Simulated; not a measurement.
Ts I, 117 electrons, occupied as [Rn] 5f14 6d10 7s2 7p4 7d1 (a chosen configuration; the ground configuration is not known). Method: Dirac Kohn-Sham, exchange-only PBE, spin-unpolarised, spherical densities, point nucleus; open shells fill j = l - 1/2 first; computed with a radial shooting solver on a logarithmic mesh with Libxc functionals.

Normalised radial functions P(r) = r R(r) (large component), r in bohr:

| r | 7s1/2 | 7p3/2 | 7d3/2 |
|---|---|---|---|
| 0.0005166 | 0.0626 | 0.0004 | 0.0000 |
| 0.0007405 | 0.0723 | 0.0008 | 0.0000 |
| 0.001061 | 0.0819 | 0.0014 | 0.0000 |
| 0.001521 | 0.0901 | 0.0026 | 0.0000 |
| 0.00218 | 0.0944 | 0.0049 | 0.0001 |
| 0.003125 | 0.0914 | 0.0088 | 0.0002 |
| 0.00448 | 0.0763 | 0.0155 | 0.0004 |
| 0.006421 | 0.0441 | 0.0263 | 0.0008 |
| 0.009203 | -0.0075 | 0.0421 | 0.0017 |
| 0.01319 | -0.0714 | 0.0617 | 0.0036 |
| 0.01891 | -0.1223 | 0.0784 | 0.0073 |
| 0.0271 | -0.1154 | 0.0764 | 0.0138 |
| 0.03884 | -0.0144 | 0.0347 | 0.0226 |
| 0.05568 | 0.1353 | -0.0472 | 0.0290 |
| 0.0798 | 0.1609 | -0.1076 | 0.0224 |
| 0.1144 | -0.0585 | -0.0440 | -0.0057 |
| 0.1639 | -0.2413 | 0.1133 | -0.0364 |
| 0.235 | 0.0306 | 0.1047 | -0.0230 |
| 0.3368 | 0.3290 | -0.1355 | 0.0359 |
| 0.4828 | -0.0846 | -0.1538 | 0.0489 |
| 0.692 | -0.4768 | 0.1902 | -0.0295 |
| 0.9918 | 0.0834 | 0.2781 | -0.0932 |
| 1.422 | 0.8013 | -0.1427 | -0.0454 |
| 2.038 | 0.7820 | -0.5752 | 0.0812 |
| 2.921 | 0.3572 | -0.6285 | 0.2099 |
| 4.186 | 0.0805 | -0.3951 | 0.2990 |
| 6 | 0.0077 | -0.1492 | 0.3313 |
| 8.6 | 0.0002 | -0.0301 | 0.2972 |
| 12.33 | 0.0000 | -0.0026 | 0.2128 |
| 17.67 | 0.0000 | -0.0001 | 0.1148 |
| 25.32 | 0.0000 | 0.0000 | 0.0380 |
| 36.3 | 0.0000 | 0.0000 | 0.0056 |

7s1/2: eigenvalue -26.866 eV, 6 radial nodes at r = 0.00879, 0.0402, 0.106, 0.229, 0.461, 0.958 bohr, <r> = 1.86 bohr, 90 % of the charge inside 2.66 bohr. 7p3/2: eigenvalue -6.695 eV, 5 radial nodes at r = 0.0459, 0.127, 0.279, 0.576, 1.29 bohr, <r> = 3.06 bohr, 90 % of the charge inside 4.54 bohr. 7d3/2: eigenvalue -0.436 eV, 4 radial nodes at r = 0.108, 0.273, 0.619, 1.64 bohr, <r> = 8.80 bohr, 90 % of the charge inside 14.9 bohr.

The calculation behind this took 0.36 s on one thread (processor not recorded).
